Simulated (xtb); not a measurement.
Cl₂Pb (SMILES [Cl][Pb][Cl]), singlet, at a GFN2-xTB geometry (such geometries of metal compounds can be far from the true shape).

xtb was given this input:
```
$ xtb mol.xyz --gfn 0 --etemp 5000 --json

# file mol.xyz
3

Pb     0.00765115    -0.01117216     0.46344358
Cl     1.26191218     1.44651416    -1.10463352
Cl    -1.29881774    -1.39262489    -1.13080023
```

What does this run give for the HOMO-LUMO gap, total energy (a free energy at this electronic temperature), partial charges in atom order?


HOMO-LUMO gap: 4.18 eV
total energy (a free energy at this electronic temperature): -11.0548 Eh
partial charges in atom order: Pb1 0.44, Cl2 -0.22, Cl3 -0.22
